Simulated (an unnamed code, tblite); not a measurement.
Isomers of Ge2C2⁺ (doublet), found by a short tight-binding search and relaxed with r2SCAN-D4/def2-SVP in the unnamed code.

The xTB rows come from tblite. Correlated methods freeze 20 core orbitals; core or outer-core shells of Ge are correlated, in sets that lack core-valence functions.

Run but left out: MP2/def2-SVP (A: ⟨S²⟩ 0.97, where a pure state has 0.75).

A: At CCSD(T)/def2-SVP the charge 1 doublet is spin-contaminated (final ⟨S²⟩ up to 0.97, 0.75 for a pure state). At PBE-D4/def2-TZVP, BLYP-D4/def2-TZVP the gap within one spin of the charge 1 doublet nearly closes, so an electron or hole may be smeared out by delocalisation error.

Other spin states were run for one of them alone.

A:

Cartesian coordinates in Å:
```
Ge -0.102 -0.971 2.319
Ge 0.092 0.970 -2.320
C 0.028 0.245 -0.580
C -0.018 -0.244 0.581
```

B:

```xyz
4

Ge    1.5927    0.7902   -0.7806
Ge   -1.5923   -0.7908    0.7804
C    -0.4246    0.5084   -0.0731
C     0.4243   -0.5078    0.0732
```

**Question.** Estimate which lies lowest at each level, and how far above it the others are (kcal/mol).

**Answer.** 
```
              level    A     B
           GFN1-xTB  0.0  26.0
           GFN2-xTB  0.0  30.6
        HF/def2-SVP  0.0  30.2
   PBE-D4/def2-TZVP  0.0  22.7
  BLYP-D4/def2-TZVP  0.0  28.4
r2SCAN-D4/def2-TZVP  0.0  22.7
  PBE0-D4/def2-TZVP  0.0  20.2
  ωB97M-V/def2-TZVP  0.0  17.6
      CCSD/def2-SVP  0.0  26.3
   CCSD(T)/def2-SVP  0.0  25.4
```
Point groups (tolerance 0.1 Å): A D∞h, B C2h. Lower isomers may exist.

Run times (inputs of 4 atoms), on Arm Neoverse V1: wB97M-V/def2-TZVP single point in the unnamed code (2 runs), 13 to 72 s each on 4 threads. Each time covers all that its run computed. The hosts were shared, and the unnamed code was a development build.
